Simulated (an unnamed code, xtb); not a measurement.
Isomers of C2H8GeO+ in order of energy

4 gas-phase structures of C2H8GeO+, found in a search over its isomers (lower ones may exist). Each was relaxed with GFN2-xTB; where two conformers were screened, the lower at r2SCAN-D4/def2-SVP is listed:

A. the doublet with the links of `CC[OH+][GeH2]`
B. the doublet with the links of `C[O+](C)[GeH2]`
C. a doublet given by its coordinates
D. a doublet given by its coordinates

C (Å):

```yaml
atoms:
  - { symbol: C, position_ang: [0.2195, 1.0393, -1.6653] }
  - { symbol: C, position_ang: [-1.6865, -1.2910, -0.0342] }
  - { symbol: Ge, position_ang: [-0.2243, 0.1306, 0.1112] }
  - { symbol: O, position_ang: [1.4179, -1.3779, -0.1330] }
  - { symbol: H, position_ang: [0.2781, 0.2542, -2.4167] }
  - { symbol: H, position_ang: [-0.6008, 1.7196, -1.8873] }
  - { symbol: H, position_ang: [1.1498, 1.6002, -1.6169] }
  - { symbol: H, position_ang: [-1.4657, -1.8813, -0.9213] }
  - { symbol: H, position_ang: [-1.7342, -1.9223, 0.8499] }
  - { symbol: H, position_ang: [-2.6306, -0.7622, -0.1516] }
  - { symbol: H, position_ang: [1.4596, -2.1878, 0.3916] }
  - { symbol: H, position_ang: [2.3158, -1.1346, -0.3915] }
```

Close contacts (Å): C1–Ge3 2.04, C2–Ge3 2.04, Ge3–O4 2.24, C1–H5 1.09, C1–H6 1.09, C1–H7 1.09, C2–H8 1.09, C2–H9 1.09, C2–H10 1.09, O4–H11 0.97, O4–H12 0.97.

D (Å):

```xyz
12

C     0.1109   -0.1586   -2.0948
C     0.4921   -1.3583   -1.2785
Ge   -1.0266   -1.5443    0.1708
O    -0.3068    0.1138    1.4502
H    -0.8635   -0.2795   -2.5700
H     0.1182    0.7588   -1.5071
H     0.8434   -0.0409   -2.9004
H     0.4868   -2.2896   -1.8445
H     1.4335   -1.2522   -0.7404
H    -2.1554   -0.4678   -0.2573
H    -0.9480    0.7301    1.8299
H     0.4515    0.0519    2.0469
```

Close contacts (Å): C1–C2 1.50, C2–Ge3 2.11, Ge3–O4 2.21, C1–H5 1.09, C1–H6 1.09, C1–H7 1.10, C2–H8 1.09, C2–H9 1.09, Ge3–H10 1.62, O4–H11 0.97, O4–H12 0.97.

Task: Which do you expect lowest at r2SCAN-D4/def2-SVP, and how would the others follow?

Result: Calculated order at r2SCAN-D4/def2-SVP: C (0.0), D (13.7), A (25.8), B (36.9) kcal/mol.

Energies above the lowest of each column, in kcal/mol; the last columns are at PBE0-D3(BJ)/def2-SVP geometries and were run for some of them only (a dash: not run or not comparable):

```json
{"structure": "C", "GFN2-xTB": "0.0", "HF/STO-3G": "0.0", "r2SCAN-D4/def2-SVP": "0.0", "PBE0-D3(BJ)/def2-SVP": "0.0", "CCSD(T)/def2-SVP + ΔMP2/def2-TZVPP": "0.0"}
{"structure": "D", "GFN2-xTB": "3.9", "HF/STO-3G": "21.4", "r2SCAN-D4/def2-SVP": "13.7", "PBE0-D3(BJ)/def2-SVP": "12.5", "CCSD(T)/def2-SVP + ΔMP2/def2-TZVPP": "14.7"}
{"structure": "A", "GFN2-xTB": "13.4", "HF/STO-3G": "11.1", "r2SCAN-D4/def2-SVP": "25.8", "PBE0-D3(BJ)/def2-SVP": "–", "CCSD(T)/def2-SVP + ΔMP2/def2-TZVPP": "–"}
{"structure": "B", "GFN2-xTB": "18.9", "HF/STO-3G": "13.8", "r2SCAN-D4/def2-SVP": "36.9", "PBE0-D3(BJ)/def2-SVP": "–", "CCSD(T)/def2-SVP + ΔMP2/def2-TZVPP": "–"}
```

Every level run on C puts it lowest or level with the lowest. Some further structures that were screened fall inside this span and aren't listed. Flexible structures stand in one conformer each, not always the lowest. Frequencies (PBE0-D3(BJ)/def2-SVP) were run for C, D alone. The ΔMP2 step shifts differences by up to 3.3 kcal/mol, which makes them less sure. Open shells are spin-unrestricted. ΔMP2 is the change of the MP2 energy from the smaller to the larger basis.

Over these structures GFN2-xTB departs from r2SCAN-D4/def2-SVP by 5.1 kcal/mol on average once a common shift is removed. The r2SCAN-D4/def2-SVP energy: about 4.2 s on a shared host (unnamed code).

Hardware used for the timed runs behind this: 2 threads of Arm Neoverse V1. The machines were shared with other jobs. The unnamed code was a development build.
